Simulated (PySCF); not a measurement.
# Spinor energies of Mt⁷⁹⁺ (meitnerium, charge +79)

Start: [Ar] 3d10 4s2. Calculated with PySCF 2.14 in an uncontracted even-tempered set (15 s from 18 bohr⁻², ratio 2.8; 14 p from 24 bohr⁻², ratio 2.8; 8 d from 42 bohr⁻², ratio 2.8; 4 f from 91 bohr⁻², ratio 3): generalised Hartree-Fock with the X2C-1e Hamiltonian and a Gaussian nucleus; one run each with spin-orbit coupling (SO) switched off, then screened by Boettger's factors.

| spinor shell | electrons | ε, spin-free (eV) | ε, screened SO (eV) | weight of nominal j (screened SO) | rms radius, screened SO (bohr) |
| --- | --- | --- | --- | --- | --- |
| 1s1/2 | 2 | -184580.4 | -184342.1 | 1.000 | 0.0114 |
| 2s1/2 | 2 | -41843.5 | -41771.0 | 1.000 | 0.0466 |
| 2p1/2 | 2 | -33561.6 | -40736.0 | 1.000 | 0.0382 |
| 2p3/2 | 4 | -33561.6 | -31424.9 | 1.000 | 0.0502 |
| 3s1/2 | 2 | -15127.6 | -15107.7 | 1.000 | 0.119 |
| 3p1/2 | 2 | -12850.2 | -14645.9 | 1.000 | 0.112 |
| 3p3/2 | 4 | -12850.2 | -12292.8 | 1.000 | 0.133 |
| 3d3/2 | 4 | -11384.8 | -11639.9 | 1.000 | 0.114 |
| 3d5/2 | 6 | -11384.8 | -11213.1 | 1.000 | 0.119 |
| 4s1/2 | 2 | -7392.7 | -7388.0 | 1.000 | 0.247 |

```json
{"quantity": "E (hartree)", "spin-free": "-37240.99528", "screened SO": "-37521.96165"}
{"quantity": "M_J", "spin-free": "0", "screened SO": "0"}
{"quantity": "⟨J²⟩", "spin-free": "0.000", "screened SO": "0.000"}
{"quantity": "⟨L²⟩", "spin-free": "0.000", "screened SO": "0.404"}
{"quantity": "⟨S²⟩", "spin-free": "0.000", "screened SO": "0.404"}
```

Breit and QED terms are absent; they matter most for the inner s and p1/2 levels.

Densities and radii are taken from the X2C orbitals without a picture-change correction, which distorts them close to the nucleus.

Without spin-orbit coupling the j labels of p, d and f shells carry no meaning; the spin-free column gives the mean over the occupied spinors of each nl shell.
